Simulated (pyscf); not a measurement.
Optimised with ωB97X-D3(BJ)/def2-SVP in PySCF.

Question: Estimate the classical barrier height and the reaction energy of HO–Si(OH)(OH)–O–CH(F)–F (SMILES O[Si](O)(O)OC(F)F) → O=CH–F (SMILES O=CF) + HO–Si(OH)(OH)–F (SMILES O[Si](O)(O)F) at ωB97M-D3(BJ)/def2-TZVP. The step runs on the singlet surface, breaks C–F, O–Si and forms F–Si; take the reactant's lowest minimum found as zero.

Answer: ΔE‡ = 134.0 kJ/mol, ΔE = -12.7 kJ/mol. Zero-point energy shifts the barrier by -0.6 kJ/mol. It is an elimination, with an imaginary mode of 306i cm⁻¹. On the product side the descent ends in a complex (not fully relaxed), 22.0 kJ/mol under the separated species and 165.3 kJ/mol under the saddle at ωB97X-D3(BJ)/def2-TZVP. This is the saddle that the search found; another between the same sides may lie lower.
